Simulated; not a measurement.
Species: Lr2+. Configuration: [Rn] 5f14 7s1. Method: scalar-relativistic Kohn-Sham, PW91, spin-unpolarised, spherical densities, finite nucleus; Fermi nuclear charge, rms radius 5.95 fm (estimated from 0.836 A^(1/3) + 0.57 fm); computed with a radial shooting solver on a logarithmic mesh with Libxc functionals.

Normalised radial functions P(r) = r R(r), r in bohr:

```
   r/bohr * 5p (the largest magnitude, 1.43, reaches the edge; | marks zero)
0.0005701                             *
0.0007913                             *
  0.00109                             *
 0.001501                             *
 0.002083                             |*
 0.002869                             |*
 0.003951                             |*
 0.005485                             | *
 0.007553                             |  *
   0.0104                             |    *
  0.01444                             |      *
  0.01989                             |        *
  0.02738                             |        *
  0.03801                             |     *
  0.05235                            *|
  0.07209                    *        |
   0.1001                 *           |
   0.1378                          *  |
   0.1898                             |            *
   0.2635                             |              *
   0.3628                        *    |
   0.5037  *                          |
   0.6937   *                         |
   0.9553                 *           |
    1.326                          *  |
    1.826                             *
    2.515                             *
    3.491                             *
    4.808                             *
    6.621                             *
    9.191                             *
    12.66                             *
```

5p: eigenvalue -336.01 eV, 3 radial nodes at r = 0.0512, 0.146, 0.341 bohr, <r> = 0.610 bohr, 90 % of the charge inside 0.866 bohr.

The run behind this took 0.29 s on one thread (processor not recorded).
